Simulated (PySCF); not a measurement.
Isomers of C3H12N2OSi, mass 120.072 u with the commonest isotopes. Computed with CAM-B3LYP/def2-SVPD in PySCF (dipole) on a GFN2-xTB geometry, gas phase. One conformer each, none proved a minimum here; rigid rotors.

Question: Order these by out-of-plane moment Σ m c² = (Ia + Ib − Ic)/2, largest first.
A. `[CH3:1][Si@@H:2]([OH:3])[NH:4][CH2:5][CH2:6][NH2:7]` with C1–Si2–O3–H 176°, C1–Si2–N4–C5 69°, Si2–N4–C5–C6 -82°, N4–C5–C6–N7 176°, C5–C6–N7–H -179° and 62°
B. `[CH3:1][CH2:2][O:3][Si:4]([CH3:5])([NH2:6])[NH2:7]` with C1–C2–O3–Si4 88°, C2–O3–Si4–C5 -162°, O3–Si4–N6–H 68° and -159°, O3–Si4–N7–H 179° and 44°
C. `[CH3:1][CH2:2][CH2:3][NH:4][Si@@H:5]([NH2:6])[OH:7]` with C1–C2–C3–N4 63°, C2–C3–N4–Si5 -137°, C3–N4–Si5–N6 55°, N4–Si5–N6–H -74° and 60°, N4–Si5–O7–H -171°
D. `[CH3:1][CH2:2][Si:3]([NH2:4])([NH2:5])[O:6][CH3:7]` with C1–C2–Si3–N4 -176°, C2–Si3–N4–H 170° and -57°, C2–Si3–N5–H 178° and -50°, C2–Si3–O6–C7 -60°
E. `[CH3:1][O:2][Si@H:3]([NH2:4])[N:5]([CH3:6])[CH3:7]` with C1–O2–Si3–N4 -52°, O2–Si3–N4–H 63° and -161°, O2–Si3–N5–C6 180°
F. `[CH3:1][CH2:2][NH:3][Si@@H:4]([NH2:5])[O:6][CH3:7]` with C1–C2–N3–Si4 -83°, C2–N3–Si4–N5 -167°, N3–Si4–N5–H 64° and -70°, N3–Si4–O6–C7 -174°
G. `[CH3:1][CH:2]([CH3:3])[Si:4]([NH2:5])([NH2:6])[OH:7]` with C1–C2–Si4–N5 -178°, C2–Si4–N5–H 179° and 47°, C2–Si4–N6–H 55° and -172°, C2–Si4–O7–H 65°
H. `[CH3:1][NH:2][CH2:3][Si@@H:4]([NH2:5])[O:6][CH3:7]` with C1–N2–C3–Si4 65°, N2–C3–Si4–N5 39°, C3–Si4–N5–H -62° and 78°, C3–Si4–O6–C7 178°

Answer: B (80.39 u·Å²), D (78.02 u·Å²), G (73.57 u·Å²), C (55.46 u·Å²), H (29.05 u·Å²), F (28.66 u·Å²), A (20.28 u·Å²), E (17.40 u·Å²).

Question: Order these by rotational constant C, largest first.
A. `[CH3:1][Si@@H:2]([OH:3])[NH:4][CH2:5][CH2:6][NH2:7]` with C1–Si2–O3–H 176°, C1–Si2–N4–C5 69°, Si2–N4–C5–C6 -82°, N4–C5–C6–N7 176°, C5–C6–N7–H -179° and 62°
B. `[CH3:1][CH2:2][Si:3]([NH2:4])([NH2:5])[O:6][CH3:7]` with C1–C2–Si3–N4 -176°, C2–Si3–N4–H 170° and -57°, C2–Si3–N5–H 178° and -50°, C2–Si3–O6–C7 -60°
C. `[CH3:1][CH2:2][O:3][Si:4]([CH3:5])([NH2:6])[NH2:7]` with C1–C2–O3–Si4 88°, C2–O3–Si4–C5 -162°, O3–Si4–N6–H 68° and -159°, O3–Si4–N7–H 179° and 44°
D. `[CH3:1][O:2][Si@H:3]([NH2:4])[N:5]([CH3:6])[CH3:7]` with C1–O2–Si3–N4 -52°, O2–Si3–N4–H 63° and -161°, O2–Si3–N5–C6 180°
E. `[CH3:1][CH:2]([CH3:3])[Si:4]([NH2:5])([NH2:6])[OH:7]` with C1–C2–Si4–N5 -178°, C2–Si4–N5–H 179° and 47°, C2–Si4–N6–H 55° and -172°, C2–Si4–O7–H 65°
F. `[CH3:1][CH2:2][CH2:3][NH:4][Si@@H:5]([NH2:6])[OH:7]` with C1–C2–C3–N4 63°, C2–C3–N4–Si5 -137°, C3–N4–Si5–N6 55°, N4–Si5–N6–H -74° and 60°, N4–Si5–O7–H -171°
G. `[CH3:1][NH:2][CH2:3][Si@@H:4]([NH2:5])[O:6][CH3:7]` with C1–N2–C3–Si4 65°, N2–C3–Si4–N5 39°, C3–Si4–N5–H -62° and 78°, C3–Si4–O6–C7 178°

Answer: E (1459 MHz), B (1430 MHz), C (1367 MHz), D (1153 MHz), F (1062 MHz), G (997.9 MHz), A (864.8 MHz).

Question: Order these by radius of gyration √(Σ m r²/M), largest first.
A. `[CH3:1][CH:2]([CH3:3])[Si:4]([NH2:5])([NH2:6])[OH:7]` with C1–C2–Si4–N5 -178°, C2–Si4–N5–H 179° and 47°, C2–Si4–N6–H 55° and -172°, C2–Si4–O7–H 65°
B. `[CH3:1][CH2:2][Si:3]([NH2:4])([NH2:5])[O:6][CH3:7]` with C1–C2–Si3–N4 -176°, C2–Si3–N4–H 170° and -57°, C2–Si3–N5–H 178° and -50°, C2–Si3–O6–C7 -60°
C. `[CH3:1][CH2:2][NH:3][Si@@H:4]([NH2:5])[O:6][CH3:7]` with C1–C2–N3–Si4 -83°, C2–N3–Si4–N5 -167°, N3–Si4–N5–H 64° and -70°, N3–Si4–O6–C7 -174°
D. `[CH3:1][Si@@H:2]([OH:3])[NH:4][CH2:5][CH2:6][NH2:7]` with C1–Si2–O3–H 176°, C1–Si2–N4–C5 69°, Si2–N4–C5–C6 -82°, N4–C5–C6–N7 176°, C5–C6–N7–H -179° and 62°
E. `[CH3:1][O:2][Si@H:3]([NH2:4])[N:5]([CH3:6])[CH3:7]` with C1–O2–Si3–N4 -52°, O2–Si3–N4–H 63° and -161°, O2–Si3–N5–C6 180°
F. `[CH3:1][CH2:2][CH2:3][NH:4][Si@@H:5]([NH2:6])[OH:7]` with C1–C2–C3–N4 63°, C2–C3–N4–Si5 -137°, C3–N4–Si5–N6 55°, N4–Si5–N6–H -74° and 60°, N4–Si5–O7–H -171°

Answer: D (2.244 Å), F (2.104 Å), C (2.060 Å), E (1.948 Å), B (1.896 Å), A (1.870 Å).

```
          SMILES  point group  Ia (u·Å²)  Ib (u·Å²)  Ic (u·Å²)      κ  μa (D)  μb (D)  μc (D)
  CC[Si](N)(N)OC           C1     230.19     279.38     353.53  -0.01    0.43    0.14    0.05
 CCCN[Si@@H](N)O           C1     142.39     444.57     476.03  -0.94    0.72    0.71    0.41
CC(C)[Si](N)(N)O           C1     193.84     299.60     346.30  -0.60    0.21    0.09    0.39
 CNC[Si@@H](N)OC           C1     111.76     452.80     506.46  -0.93    0.59    1.61    0.20
CO[Si@H](N)N(C)C           C1     149.63     323.51     438.35  -0.63    0.41    1.22    0.59
 CCN[Si@@H](N)OC           C1     156.61     381.71     480.99  -0.75    0.17    1.01    0.07
 C[Si@@H](O)NCCN           C1     116.93     507.99     584.36  -0.92    1.40    0.79    1.60
  CCO[Si](C)(N)N           C1     171.38     359.21     369.82  -0.95    0.93    0.71    1.12
```

Timing: 8 timed runs behind this (TDDFT CAM-B3LYP/def2-SVPD; inputs of 19 atoms) needed 69 to 95 s of wall time each (median 76 s), on one thread of various Arm Neoverse and Intel Xeon processors. The hosts were shared, so the times are rough.
